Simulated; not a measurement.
`C=C[SiH](Cl)S[SiH2]Cl` + H₂O → `C=C[SiH](O)Cl` + `S[SiH2]Cl`  (formal hydrolysis of the Si–S bond)

Isolated molecules relaxed with PBE0-D4/def2-TZVP; ΔE leaves out vibrations. CBS: MP2 limit from def2 TZ/QZ plus the TZ coupled-cluster correction, frozen cores. This one scheme is used for every species. DFT in def2-TZVPP. Each species was taken in one conformer, which may not be the lowest.

```tsv
species	PBE-D4 energy (Eh)
`C=C[SiH](Cl)S[SiH2]Cl`	-1976.69547
H₂O	-76.38027
`C=C[SiH](O)Cl`	-903.79085
`S[SiH2]Cl`	-1149.29195
```

Question: Work out ΔE.

Answer: ΔE = (-903.79085) + (-1149.29195) − (-1976.69547) − (-76.38027) = -0.00706 Eh = -18.5 kJ/mol. CCSD(T)/CBS gives -26.5 kJ/mol.

Largest T1 diagnostic among the species: 0.011.

The D4 term adds +23.0 kJ/mol with B3LYP and +13.5 kJ/mol with PBE0; it sums over pairs of atoms, weighted by their polarisabilities, and B3LYP, whose exchange is more repulsive, gets the larger term. In def2-TZVPP, CCSD(T) changes the Hartree–Fock value by +32.1 kJ/mol (the triples alone add +6.3 kJ/mol) and MP2 changes it by +41.1 kJ/mol.

B3LYP here is the variant with VWN-RPA as its local correlation; programs differ in this.

Wall-clock times of runs on species here: PBE0-D4/def2-TZVP vibrational analysis (3 runs), 0.8 s to 1.9 min each. They ran on 2 to 4 threads (processor not recorded). Development build of the program.
